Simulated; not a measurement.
Consider the ligand exchange at a B–C bond: `BBC(=N)Br` + NH₃ → `BBN` + `N=CBr`.

Program: an electronic-structure code. Geometries: PBE0-D4/def2-TZVP. ΔE: electronic, gas phase. CCSD(T)/CBS is the MP2 limit (def2-TZVPP, def2-QZVPP) plus CCSD(T) − MP2 in def2-TZVPP, frozen cores. This one scheme is used for every species. For Br outer-core shells are correlated without core-valence functions, which leaves a few kJ/mol of doubt a bond. Scalar relativity is left out up to krypton. Each species was taken in one conformer, which may not be the lowest. Close contacts that the SMILES don't draw, and that count in the energies: Br···B 2.61 Å in `BBC(=N)Br`.

```
    species  CCSD(T)/CBS(def2) energy (Eh)
`BBC(=N)Br`                    -2717.99138
        NH₃                      -56.50880
      `BBN`                     -107.29684
    `N=CBr`                    -2667.24523
```

(1) Work out ΔE.

(2) What do rigid-rotor, harmonic-oscillator terms from PBE0-D4/def2-TZVP frequencies (298.15 K, 1 bar) make of the CCSD(T)/CBS value? (An estimate is asked.)

Largest T1 diagnostic among the species: 0.013.

Answers

(1) ΔE = (-107.29684) + (-2667.24523) − (-2717.99138) − (-56.50880) = -0.04189 Eh = -110.0 kJ/mol.

(2) Computed: ΔZPE = +7.3 kJ/mol, ΔH = -106.3 kJ/mol, ΔS = 4 J/(mol·K), ΔG = -107.6 kJ/mol. Modes under 50 cm⁻¹ make the entropy rough.

From PBE to PBE0 (25 % exact exchange), in def2-TZVPP and without D4, ΔE moves by −6.9 kJ/mol. The D4 term adds +9.0 kJ/mol with B3LYP and +4.8 kJ/mol with PBE0; it sums over pairs of atoms, weighted by their polarisabilities, and B3LYP, whose exchange is more repulsive, gets the larger term. Leaving LDA and LC-ωPBE aside and taking each functional with its dispersion term where it has one, the values, not all of them listed here, spread over 25.2 kJ/mol, from CAM-B3LYP-D4 to revPBE-D4. LDA lies +4.6 kJ/mol from PBE without D4.

B3LYP here is the variant with VWN-RPA as its local correlation; programs differ in this.

Wall times of runs on species here (4 to 9 atoms): revPBE-D4/def2-TZVPP single point (4 runs), 0.56 to 1.5 s each; PBE0-D4/def2-TZVPP single point (4 runs), 0.46 to 1.9 s each; MP2/def2-QZVPP single point (3 runs), 8.5 to 15 s each; PBE0-D4/def2-TZVP vibrational analysis (4 runs), 7.5 to 72 s each. They ran on 2 to 4 threads of various AMD EPYC, Arm Neoverse and Intel Xeon processors. The hosts were shared, so the times are rough. The program was a development build.
